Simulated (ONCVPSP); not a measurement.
**Building the ONCV potential for aluminium (PBE, scalar-relativistic).**

ONCVPSP 4.0.1 input, shortened (lines: element, Z, core and valence counts, functional; n l f; lmax; l rc ep ncon nbas qcut; lloc lpopt rc5 dvloc0; l nproj debl; icmod fcfact rcfact), PBE, scalar-relativistic:

```
  Al 13.00    3    2        4      upf
    1    0    2.00
    2    0    2.00
    2    1    6.00
    3    0    1.00
    3    1    2.00
    1
    0    2.25    0.00    3    8    3.60
    1    1.85    0.00    4    7    5.00
    4    4    1.30    0.00
    0    2    2.50
    1    2    3.90
    3    2.25    1.45
```

Problem. Estimate the cutoffs (Ha) at which the residual kinetic energy of the hardest occupied pseudo-wave falls to 1 and 0.1 mHa per electron.

Solution. 4.7 Ha and 10 Ha. The cutoffs count occupied waves only; projector 2 of the p channel, the hardest unoccupied one, needs 53 Ha at the loose tolerance.

Problem. Does the potential have ghost states?

Solution. No bound ghost flagged; GHOST(+) flagged for s at 109.6 eV.

Problem. Tests: 3s2 3p1; 3s2 3p0; 3s1 3p0; 3s0 3p3. Which has the largest error in its energy relative to the reference configuration, and how large is it?

Solution. 3s2 3p0, with -4.4 meV (all-electron minus pseudo) on +0.62 eV.

Cost: the ONCVPSP run behind this took 2.9 s of wall time on one thread (processor not recorded).
